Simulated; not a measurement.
Cl3OW, charge -1, singlet, at a GFN2-xTB geometry of the parent state (such geometries of metal compounds can be far from the true shape) (the multiplicity is a formal guess) (core potentials on W) (a gas-phase anion, which may not be bound at this level); SVWN5/def2-SVP.

Input for the program:
Input:
```yaml
crystal:
  periodic: [false, false, false]
  atoms:
    - {symbol: W, position_ang: [0.28656828, -0.07038010, -0.03063510]}
    - {symbol: O, position_ang: [1.50254517, -0.78817977, -0.92455592]}
    - {symbol: Cl, position_ang: [0.34907231, 0.95494835, 1.85934368]}
    - {symbol: Cl, position_ang: [-0.89030423, 1.25989863, -1.41292706]}
    - {symbol: Cl, position_ang: [-1.41326304, -1.53757844, 0.12202132]}
basis:
  gaussian:
    orbitals: def2-SVP
hamiltonian:
  xc: {name: SVWN5}
total_charge: -1
```

What the program printed (banner, timings and long lists left out):

```
Functional definition: SVWN5
1035 factors; their error is unknown
mean field evaluation 1: about -41292.0453 eV, gradient 4.4e1 eV
mean field evaluation 2: about -41194.5309 eV, gradient 2.1e2 eV
mean field evaluation 4: about -41294.7319 eV, gradient 1.8e1 eV
mean field evaluation 8: about -41295.5997 eV, gradient 2.3e-1 eV
mean field evaluation 16: about -41295.5287 eV, gradient 2.6e-4 eV
mean field evaluation 32: about -41294.1015 eV, gradient 1.2e-1 eV
mean field -41295.52871108 eV, -1517.5826890174 hartree, gradient 6.2e-5 eV, S^2 0.000000; 4 other end points of the search recorded, 0 dependent functions left out
reference -41295.52876593 eV, -1517.5826910334 hartree; 37, 37 occupied and 63, 63 virtual orbitals, 1035 factors
Total energy: -41295.52876593 eV, -1517.5826910334 hartree
```
